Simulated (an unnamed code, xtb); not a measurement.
Species: AlBr3 (charge 0, singlet). SMILES: [Br][Al]([Br])[Br]

Atoms: Br1, Al2, Br3, Br4. Bonds: Br1-Al2, Al2-Br3, Al2-Br4.

Optimised bond lengths (Å) and angles (degrees) at several levels: GFN1-xTB with xtb; GFN2-xTB with xtb; SVWN5/def2-TZVP with the unnamed code; B3LYP-D3(BJ)/def2-TZVP with the unnamed code; PBE0/def2-TZVP with the unnamed code.

```csv
coordinate,GFN1-xTB,GFN2-xTB,SVWN5/def2-TZVP,B3LYP-D3(BJ)/def2-TZVP,PBE0/def2-TZVP
Br1-Al2,2.280,2.245,2.218,2.238,?
Al2-Br3,2.280,2.245,2.218,2.238,?
Br1-Al2-Br3,120.0,120.0,120.0,120.0,120.0
```

Question: What belongs in the gaps?

Answer: 
- Br1-Al2, PBE0/def2-TZVP: 2.230
- Al2-Br3, PBE0/def2-TZVP: 2.230
